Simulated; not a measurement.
Re3+, configuration [Xe] 4f14 5d3 6s1 (not the ground configuration).

Calculated with a radial shooting solver on a logarithmic mesh with Libxc functionals: scalar-relativistic Kohn-Sham, SCAN, spin-polarised, spherical densities, finite nucleus; open shells are filled with parallel spins first (spin-orbit coupling, left out, can overturn this in heavy ions); meta-GGA in the generalised Kohn-Sham scheme; Fermi nuclear charge, rms radius 5.3698 fm.

Energy parts (eV):
| part | energy |
|---|---|
| total | -454157.24 |
| kinetic | 501730.23 |
| electron-nucleus | -1121673.02 |
| Hartree | 174786.44 |
| exchange-correlation | -9000.89 |

Orbitals (lengths in bohr, moments of r in powers of bohr; r(90%) holds 90 % of the orbital's charge):
| orbital | occ. | eigenvalue (eV) | r(90%) | <1/r> |
|---|---|---|---|---|
| 1s up | 1 | -71762.28 | 0.0329 | 88.73 |
| 1s down | 1 | -71762.24 | 0.0329 | 88.73 |
| 2s up | 1 | -12497.27 | 0.118 | 20.78 |
| 2s down | 1 | -12497.11 | 0.118 | 20.78 |
| 2p up | 3 | -10907.74 | 0.111 | 18.75 |
| 2p down | 3 | -10907.58 | 0.111 | 18.75 |
| 3s up | 1 | -2931.139 | 0.289 | 7.705 |
| 3s down | 1 | -2931.094 | 0.289 | 7.705 |
| 3p up | 3 | -2459.520 | 0.296 | 7.091 |
| 3p down | 3 | -2459.456 | 0.296 | 7.091 |
| 3d up | 5 | -1923.885 | 0.278 | 6.687 |
| 3d down | 5 | -1923.749 | 0.278 | 6.686 |
| 4s up | 1 | -644.1629 | 0.631 | 3.271 |
| 4s down | 1 | -643.9198 | 0.631 | 3.271 |
| 4p up | 3 | -488.7500 | 0.680 | 2.972 |
| 4p down | 3 | -488.5135 | 0.679 | 2.972 |
| 4d up | 5 | -293.0948 | 0.749 | 2.647 |
| 4d down | 5 | -292.7772 | 0.748 | 2.648 |
| 5s up | 1 | -120.5597 | 1.48 | 1.297 |
| 5s down | 1 | -119.2201 | 1.47 | 1.300 |
| 5p up | 3 | -81.4524 | 1.73 | 1.101 |
| 5p down | 3 | -79.5894 | 1.71 | 1.113 |
| 4f up | 7 | -76.8806 | 0.954 | 2.162 |
| 4f down | 7 | -76.2801 | 0.944 | 2.172 |
| 5d up | 3 | -36.8735 | 2.48 | 0.7793 |
| 6s up | 1 | -32.5173 | 3.44 | 0.5262 |

The highest occupied level is 6s up at -32.517 eV. The spin density at the nucleus is 162.5 e/bohr^3 (1s 0.3, 2s -0.3, 3s 0.7, 4s 3.0, 5s -5.1, 6s 163.9). Summed over all electrons, <r^2> = 39.27 bohr^2, which gives a Langevin (diamagnetic) susceptibility term of -31.1 x 10^-6 cm^3/mol. Spin moment in Bohr magnetons: 4. The electron density at the nucleus is 1.648e+06 e/bohr^3 (large components only).

Empty levels of this run are not shown, since the potential may be unsettled where no density lies.

Timing: the run behind this needed 0.33 s (wall time) on one thread (processor not recorded).
